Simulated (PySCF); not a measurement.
Species: C4H9FGe.
Cartesian coordinates in Å at the GFN2-xTB level; atoms count from 1:
```
atom  x, y, z in Å
C1     2.1848    0.3828   -0.9788
Ge2    0.6834    0.4261    0.3191
C3    -1.1737    0.7793   -0.3371
C4    -1.6444   -0.3862    0.5316
F5    -1.9239    0.1218    1.7916
C6    -0.3798   -1.2359    0.6497
H7     2.4657    1.3905   -1.2671
H8     1.8873   -0.1635   -1.8687
H9     3.0507   -0.1049   -0.5433
H10    1.0464    1.1852    1.5774
H11   -1.2937    0.5415   -1.3921
H12   -1.7051    1.7019   -0.1215
H13   -2.5544   -0.9040    0.2083
H14   -0.3154   -1.9412   -0.1766
H15   -0.3323   -1.7854    1.5855
```

The closed-shell ground state was solved at several levels (PySCF, density fitting, gas phase). Relativistic effects, spin–orbit coupling among them, are left out although an element past zinc is present.

| level | basis functions | HOMO (eV) | LUMO (eV) | gap (eV) | dipole (D) |
| --- | --- | --- | --- | --- | --- |
| PBE0/def2-SVPD | 213 | -7.87 | 0.56 | 8.43 | 2.38 |
| B3LYP/def2-SVPD | 213 | -7.66 | 0.28 | 7.94 | 2.39 |

What might PBE0/pcSseg-1 (171 basis functions) give for the same quantities?

HOMO -7.88 eV, LUMO 0.88 eV, gap 8.76 eV, dipole 2.30 D.

Over all these levels, which gives the widest orbital gap and which the narrowest?

PBE0/pcSseg-1 (global hybrid, 25 % exact exchange) has the widest, 8.76 eV, and B3LYP/def2-SVPD (global hybrid, 20 % exact exchange) the narrowest, 7.94 eV. Functional and basis both differ between the two, so the spread mixes both effects.

How far do the dipole and the HOMO energy spread over the levels?

The dipole runs from 2.30 to 2.39 D (mean 2.35 D) and the HOMO from -7.88 to -7.66 eV.

One conformer stands for the species.

Wall times with 15 atoms in the input: PBE0/pcSseg-1 NMR shielding, 21 s on one thread of Arm Neoverse V1; TDDFT PBE0/def2-SVPD, 33 s on one thread of Arm Neoverse V1; TDDFT B3LYP/def2-SVPD, 72 s on one thread of Arm Neoverse N1. This isn't a like-for-like benchmark. The hosts were shared with other jobs, which can slow a run.
